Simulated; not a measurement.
Reactions of C2H7BO (`BCCO`).

Program: an electronic-structure code. Geometries: PBE0-D4/def2-TZVP. ΔE: electronic, gas phase. CCSD(T)/CBS adds triple-zeta CCSD(T) − MP2 to the extrapolated MP2 energy (def2 sets, frozen cores). This one scheme is used for every species. Functionals use def2-TZVPP. B3LYP here is the variant with VWN-RPA as its local correlation; programs differ in this. Elements past krypton have def2 core potentials. For Sn outer-core shells are correlated without core-valence functions, which leaves a few kJ/mol of doubt a bond. Each species was taken in one conformer, which may not be the lowest.

```csv
reaction,CCSD(T)/CBS(def2) (kcal/mol)
`BCCO` + `CS[SiH2]O` → `BO[SiH2]SC` + `CCO`,-32.2
`BCCO` + `[OH][SnH2][F]` → `[BH2][SnH]([OH])[F]` + `CCO`,0.8
`BCCO` + `CSB(O)F` → `OCCBF` + `CSBO`,-4.1
`BCCO` + `N[SiH2]N` → `N[SiH2]NCO` + `BC`,?
`BCCO` + `SBS` → `BSBS` + `CCO`,-19.0
`BCCO` + `C1C[SiH2]1` → `BC[SiH]1CC1` + CH₃OH,-12.7
`BCCO` + `OC1=CCO1` → `BC1=CCO1` + `OCCO`,?
`BCCO` + `C[SiH2]N[SiH3]` → `BN([SiH3])[SiH2]C` + `CCO`,-31.0
`BCCO` + `C=CO[Si](Cl)(Cl)Cl` → `B[Si](Cl)(Cl)Cl` + `C=COCCO`,?
`BCCO` + `OCO` → `BCOCO` + CH₃OH,12.9
```

(1) Fill in the missing values. (Estimate.)

Largest T1 diagnostic: 0.015, for `BSBS`.

Answers

(1) Computed: `BCCO` + `N[SiH2]N` → `N[SiH2]NCO` + `BC`: +1.4 kcal/mol; `BCCO` + `OC1=CCO1` → `BC1=CCO1` + `OCCO`: +1.9 kcal/mol; `BCCO` + `C=CO[Si](Cl)(Cl)Cl` → `B[Si](Cl)(Cl)Cl` + `C=COCCO`: +42.6 kcal/mol.

Wall-clock times of runs on species here: PBE0-D4/def2-TZVP vibrational analysis (19 runs), 29 s to 4.2 min each. They ran on 2 to 4 threads of various AMD EPYC, Arm Neoverse and Intel Xeon processors (where recorded), plus one NVIDIA H100 GPU for one of the runs. Some shared hosts and GPUs; development build.
